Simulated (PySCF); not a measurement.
Multinuclear NMR of C₂H₁₀NOPSi₂

Numbering as in the mapped SMILES `[O:1]=[P:2]1([N:3]([SiH3:4])[SiH3:5])[CH2:6][CH2:7]1` (H(Xn): hydrogen on atom n).

- shieldings: GIAO PBE0/pcSseg-1
- geometry: GFN2-xTB
- code: PySCF 2.14.0 with density-fitted response routines
- one computed conformer, no relativistic terms, no solvent model, rapidly exchanging positions averaged

(1) Where does ³¹P resonate?

(2) Predict the ²⁹Si NMR data.

(3) Where does ¹⁵N resonate?

(4) What are the ¹⁷O shifts?

## Answers

(1) 
| atoms | environment | σ (ppm) | δ (ppm) |
| --- | --- | --- | --- |
| P2 | phosphorus bonded to 2 C, N, O, in a 3-membered ring | 374.2 | -39.9 |

Shieldings were converted by a linear fit to measured shifts: ³¹P: δ = 270.09 − 0.828σ (rms 18.1 ppm, 64 shifts vs H3PO4, solution or neat liquid). Occasional misses reach two or three times the rms, and more in compound classes unlike the fitted ones.

On a 500 MHz spectrometer ³¹P resonates near 202.4 MHz, so 1 ppm is 202.4 Hz.

(2) 
```csv
atoms,environment,σ (ppm),δ (ppm)
Si4/Si5,"silicon bonded to N, 3 H",394.9,-44.6
```

Shieldings were converted by a linear fit to measured shifts: ²⁹Si: δ = 279.94 − 0.822σ (rms 8.9 ppm, 72 shifts, 25.8 ppm with the 6 outliers that the fit left out vs TMS, solution or neat liquid). A few per cent of atoms miss by over 2 rms, more outside the fitted compound classes.

On a 500 MHz spectrometer ²⁹Si resonates near 99.3 MHz, so 1 ppm is 99.3 Hz.

(3) 
```csv
atoms,environment,σ (ppm),δ (ppm)
N3,"nitrogen bonded to P, 2 Si",216.3,-347.3
```

Shieldings were converted by a linear fit to measured shifts: ¹⁵N: δ = -148.07 − 0.921σ (rms 6.3 ppm, 71 shifts vs CH3NO2, solution or neat liquid). Occasional misses reach two or three times the rms, and more in compound classes unlike the fitted ones.

On a 600 MHz spectrometer ¹⁵N resonates near 60.8 MHz, so 1 ppm is 60.8 Hz.

(4) 
```tsv
atoms	environment	σ (ppm)	δ (ppm)
O1	P=O oxygen	226.6	60.3
```

Shieldings were converted by a linear fit to measured shifts: ¹⁷O: δ = 266.70 − 0.911σ (rms 10.7 ppm, 155 shifts, 12.2 ppm with the 3 outliers that the fit left out vs liquid water, solution or neat liquid). Occasional misses reach two or three times the rms, and more in compound classes unlike the fitted ones.

On a 500 MHz spectrometer ¹⁷O resonates near 67.8 MHz, so 1 ppm is 67.8 Hz.

Time and hardware: the PBE0/pcSseg-1 NMR shielding run behind this (17 atoms in its input) took 86 s on one thread (processor not recorded).
